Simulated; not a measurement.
Several starts with the same atoms were relaxed. Al2(mu-H)2(OH)4. Multiplicity 1 throughout.

Start A:

```xyz
12

Al     1.2727    -0.0402     0.0136
Al    -1.2681     0.1460     0.0742
H     -0.2113    -0.1881    -1.1553
O      2.0325     0.0554     1.4593
H      2.4108     0.1358     2.3214
O      1.9406     0.0607    -1.4772
H      2.2157     0.0661    -2.3794
H      0.0786    -1.1833     0.0420
O     -1.8892     1.6533    -0.0588
H     -2.1259     2.5604    -0.1732
O     -2.0478    -1.2148     0.5420
H     -2.4087    -2.0513     0.7913
```
Charge 0, spin multiplicity 1.

A. torsions set: O4-Al1-Al2-O9 = 90 deg
B. torsions set: O4-Al1-Al2-O9 = 60 deg
C. torsions set: O4-Al1-Al2-O9 = -60 deg
D. torsions set: O4-Al1-Al2-O9 = 120 deg
E. flat 2D drawing taken as the geometry
F. reference geometry (rough xTB geometry)
G. torsions set: O4-Al1-Al2-O9 = 0 deg

From which guess does PBE0/def2-TZVP, restricted reach the lowest energy?

D (final structure: formed Al–O, Al–H (bonds: 1 Al–Al, 3 Al–H, 5 Al–O, 4 H–O); C1). This is a different isomer, with one bridging H and one bridging OH, not a conformer of the doubly H-bridged molecule.

```
     first stationary point                                                                        final structure                              point group  ΔE (kcal/mol)
-  ------------------------  -------------------------------------------------------------------------------------  ---------------------------------------  -------------
A                   minimum                              formed Al–H, Al–H (bonds: 1 Al–Al, 4 Al–H, 4 Al–O, 4 H–O)                                       D2           18.9
B                   minimum                              formed Al–H, Al–H (bonds: 1 Al–Al, 4 Al–H, 4 Al–O, 4 H–O)                                       C1           17.5
C                   minimum                              formed Al–H, Al–H (bonds: 1 Al–Al, 4 Al–H, 4 Al–O, 4 H–O)                                       Ci           16.6
D                   minimum                              formed Al–O, Al–H (bonds: 1 Al–Al, 3 Al–H, 5 Al–O, 4 H–O)                                       C1            0.0
E  no bound minimum reached  separated AlH3O2 + AlH3O2 (closest contact O···O 23.7 Å), [OH][AlH][OH].[OH][AlH][OH]                                       C1           40.3
F                   minimum                              formed Al–H, Al–H (bonds: 1 Al–Al, 4 Al–H, 4 Al–O, 4 H–O)                                       D2           18.9
G                   minimum                              formed Al–H, Al–H (bonds: 1 Al–Al, 4 Al–H, 4 Al–O, 4 H–O)                                       D2           18.9
```

ΔE is the electronic energy of the final structure above the lowest one found. Bonds are judged by distance (1.2 times the sum of covalent radii, 1.32 for bridging hydrogen, 1.5 where pieces are held stiffly; atoms across a flat four-ring of two O, N, S or halogen bridges, and doubly bridged s-block atoms, are not joined). "Formed" is counted against the drawing, in which each bridging H is joined to one Al only; the three-dimensional starts already have both H atoms in bridging positions. These are local relaxations, not a global search.
E: The run left the plane of its flat start without a push: numerical noise or an electronic solution of lower symmetry broke it.
E: Distances between the pieces and their soft modes are only loosely converged.
